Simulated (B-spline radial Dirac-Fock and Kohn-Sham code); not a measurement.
## Photoemission from Ac at 9870 eV, detector at θ = 60°, φ = 180°

System: the Ac atom, configuration [Rn] 6d1 7s2. Calculated with a radial atomic solver, using Dirac-Hartree-Slater photoionisation with a Latter tail; cross sections with all multipoles, angular parameters from the dipole term and its interference with E2. Thresholds are tabulated edges, those marked * orbital energies of the model. For linearly polarised light dσ/dΩ = σ/(4π) [1 + β P₂(cos θ) + (δ + γ cos²θ) sin θ cos φ], with θ from the polarisation vector and φ the angle between the beam and the projection of the electron momentum on the plane normal to the polarisation. The dipole factor is 1 + βP₂ and the non-dipole term is the rest of the bracket. Open shells are filled statistically over j.

```
subshell  threshold (eV)   σ (kb)     β      γ       δ  dipole factor  non-dipole term  dσ/dΩ (kb/sr)
      3s          5002.0     5.15  1.85   0.21  -0.006          0.768           -0.040          0.298
   3p1/2          4656.0     7.37  1.59   0.04  -0.002          0.802           -0.008          0.465
   3p3/2          3909.0     13.5  1.69   0.09   0.029          0.789           -0.043          0.799
   3d3/2          3370.0     9.45  1.32   0.97   0.146          0.835           -0.336          0.375
   3d5/2          3219.0     12.1  1.21   1.06   0.153          0.849           -0.362          0.469
      4s          1269.0     1.55  1.87  -0.11  -0.006          0.766           +0.029         0.0980
   4p1/2          1080.0     1.93  1.65   0.23  -0.006          0.794           -0.045          0.115
   4p3/2           890.0     3.34  1.76   0.33   0.025          0.780           -0.093          0.183
   4d3/2           675.0     2.02  1.36   1.21   0.122          0.830           -0.367         0.0746
   4d5/2           639.0     2.58  1.20   1.24   0.140          0.851           -0.390         0.0946
   4f5/2           319.0    0.321  0.81   1.59   0.381          0.899           -0.675        0.00571
   4f7/2           319.0    0.388  0.77   1.58   0.396          0.903           -0.685        0.00673
      5s           272.0    0.393  1.87  -0.14  -0.006          0.766           +0.036         0.0251
   5p1/2           215.0    0.447  1.66   0.29  -0.007          0.792           -0.056         0.0262
   5p3/2           167.0    0.755  1.77   0.38   0.024          0.778           -0.104         0.0405
   5d3/2           80.00    0.362  1.36   1.25   0.118          0.830           -0.373         0.0132
   5d5/2           80.00    0.458  1.19   1.27   0.138          0.852           -0.394         0.0167
      6s          44.60*   0.0794  1.87  -0.15  -0.006          0.766           +0.038        0.00508
   6p1/2          28.75*   0.0769  1.66   0.30  -0.007          0.792           -0.059        0.00449
   6p3/2          21.37*    0.121  1.78   0.39   0.024          0.778           -0.106        0.00649
   6d3/2           4.08*  0.00268  1.36   1.25   0.118          0.830           -0.373       9.75e-05
   6d5/2           3.62*  0.00312  1.19   1.27   0.138          0.852           -0.395       0.000113
      7s           5.18*  0.00862  1.87  -0.15  -0.006          0.766           +0.038       0.000552
```
